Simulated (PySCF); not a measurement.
Geometry:
```
atom   x (Å)   y (Å)   z (Å)
 Ti1  -0.122   0.385  -0.786
  C2   0.232  -0.711   1.302
  C3   0.723  -2.122   1.320
  C4   1.021   0.462   1.303
  C5   0.160   1.587   1.252
  C6  -1.172   1.114   1.248
  C7  -1.129  -0.296   1.259
  H8   0.141  -2.745   0.625
  H9   0.641  -2.560   2.328
 H10   1.779  -2.180   1.018
 H11   2.109   0.494   1.298
 H12   0.473   2.630   1.207
 H13  -2.070   1.726   1.180
 H14  -1.990  -0.964   1.225
 N15   1.580   0.328  -1.605
 H16   1.804   0.976  -2.354
 H17   2.427  -0.134  -1.286
 N18  -0.945   1.861  -1.626
 H19  -1.108   2.796  -1.266
 H20  -1.493   1.718  -2.471
 N21  -0.953  -1.122  -1.575
 H22  -0.495  -1.593  -2.350
 H23  -1.757  -1.660  -1.267
```

Geometry: PBE0-D3(BJ)/def2-SVP; GIAO absolute shieldings from PySCF 2.14.0 with density-fitted response routines, gas phase, non-relativistic, averaged over equivalent atoms.

At B3LYP/pcSseg-1 (pcSseg-2 on Ti) (291 basis functions):
| atoms | σ (ppm) |
| --- | --- |
| Ti1 | -237.6 |
| C2 | 51.4 |
| C4/C7 | 62.5 |
| C5/C6 | 65.0 |
| C3 | 160.3 |
| H12/H13 | 25.52 |
| H16/H17/H19/H20/H22/H23 | 25.69 |
| H11/H14 | 25.79 |
| H8/H9/H10 | 29.12 |
| N15/N18/N21 | 60.3 |

Question: Predict the values at PBE/pcSseg-1 (pcSseg-2 on Ti) on the same geometry.

Answer: 
```json
{"atoms": "Ti1", "σ at PBE/pcSseg-1 (pcSseg-2 on Ti)": "-291.2", "change": "-53.6"}
{"atoms": "C2", "σ at PBE/pcSseg-1 (pcSseg-2 on Ti)": "55.3", "change": "+3.9"}
{"atoms": "C4/C7", "σ at PBE/pcSseg-1 (pcSseg-2 on Ti)": "66.0", "change": "+3.5"}
{"atoms": "C5/C6", "σ at PBE/pcSseg-1 (pcSseg-2 on Ti)": "68.6", "change": "+3.6"}
{"atoms": "C3", "σ at PBE/pcSseg-1 (pcSseg-2 on Ti)": "160.5", "change": "+0.2"}
{"atoms": "H12/H13", "σ at PBE/pcSseg-1 (pcSseg-2 on Ti)": "25.34", "change": "-0.18"}
{"atoms": "H16/H17/H19/H20/H22/H23", "σ at PBE/pcSseg-1 (pcSseg-2 on Ti)": "25.41", "change": "-0.28"}
{"atoms": "H11/H14", "σ at PBE/pcSseg-1 (pcSseg-2 on Ti)": "25.64", "change": "-0.15"}
{"atoms": "H8/H9/H10", "σ at PBE/pcSseg-1 (pcSseg-2 on Ti)": "28.92", "change": "-0.20"}
{"atoms": "N15/N18/N21", "σ at PBE/pcSseg-1 (pcSseg-2 on Ti)": "66.0", "change": "+5.7"}
```

The largest change is at Ti1 (Ti bonded to 5 C, 3 N). Cost: 291 basis functions. The order of the carbon signals is the same at both levels.

The averaged H atoms aren't alike in the static structure (σ from 25 to 27 ppm); the average presumes fast exchange among these sites.

Wall-clock times with 23 atoms in the input: B3LYP/pcSseg-1 Ti:pcSseg-2 NMR shielding, 28 s; PBE/pcSseg-1 Ti:pcSseg-2 NMR shielding, 43 s. They ran on 2 threads of AMD EPYC 9R45. This isn't a like-for-like benchmark. The hosts were shared with other jobs, which can slow a run.
